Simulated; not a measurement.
Tc2+, configuration [Ar] 3d10 4s2 4p4 4d7 (not the ground configuration). All-electron calculation, scalar-relativistic Kohn-Sham, PW91, spin-polarised, spherical densities, point nucleus; open shells are filled with parallel spins first (spin-orbit coupling, left out, can overturn this in heavy ions). Program: a radial shooting solver on a logarithmic mesh with Libxc functionals.

Normalised radial functions P(r) = r R(r), r in bohr:

```
   r/bohr * 4s down, o 4p up (the largest magnitude, 1.14, reaches the edge; | marks zero, & curves that meet)
 0.003424                             o  *
 0.004494                             o  *
 0.005899                             o   *
 0.007681                             o   *
  0.01008                             |o   *
  0.01323                             |o    *
  0.01723                             | o   *
  0.02262                             |  o *
  0.02945                             |   &
  0.03866                             |*    o
  0.05074                           * |      o
  0.06607                       *     |       o
  0.08672                    *        |       o
   0.1138                    *        |     o
   0.1482                        *    |o
   0.1946                       o     |   *
   0.2533                 o           |           *
   0.3325                o            |              *
   0.4365                       o     |      *
   0.5684                     *       |     o
    0.746      *                      |                  o
   0.9714  *                          |                        o
    1.275        *                    |                     o
    1.674                  *          |             o
    2.179                         *   |     o
     2.86                            *| o
    3.755                             &
    4.889                             &
```

4s down: eigenvalue -90.352 eV, 3 radial nodes at r = 0.0434, 0.174, 0.495 bohr, <r> = 1.05 bohr, 90 % of the charge inside 1.53 bohr. 4p up: eigenvalue -66.433 eV, 2 radial nodes at r = 0.155, 0.505 bohr, <r> = 1.15 bohr, 90 % of the charge inside 1.70 bohr.

Timing: the calculation behind this took 0.27 s of wall time on one thread (processor not recorded).
